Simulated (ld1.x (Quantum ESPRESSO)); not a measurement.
**Building the PAW potential for Pb (Z = 82) (PBEsol, scalar-relativistic).**

```
Element                 : lead
Generator               : ld1.x (Quantum ESPRESSO) 7.5
Type                    : PAW
Functional              : PBEsol
Relativity              : scalar-relativistic
Frozen core             : [Xe] 4f14
Valence charge          : 14
Reference configuration : 5d10 6s2 6p1 (charge +1)
Partial waves           : 6s (bound): rcut 1.30, rcutus 1.55 bohr; 6s channel at -1.1 Ry: rcut 1.30, rcutus 1.55 bohr; 6p (bound): rcut 1.70, rcutus 1.90 bohr; 6p channel at 3.85 Ry: rcut 1.70, rcutus 1.90 bohr; 5d (bound): rcut 1.25, rcutus 1.40 bohr; 5d channel at -1 Ry: rcut 1.25, rcutus 1.40 bohr
Local potential         : all-electron potential smoothed inside 1.25 bohr (lloc = -1)
Core correction         : a·sin(br)/r model core inside 1.15 bohr
Augmentation charge     : BG, radius 1.05 bohr
```

Task: Does this generation succeed?

Result: No. ld1.x (Quantum ESPRESSO) 7.5 stopped with "new_paw_hamiltonian: negative rho": the spherical valence density built from the smooth waves and the augmentation charge turned negative at some radius.

The calculation behind this lasted 0.27 s of wall time on one thread (processor not recorded).
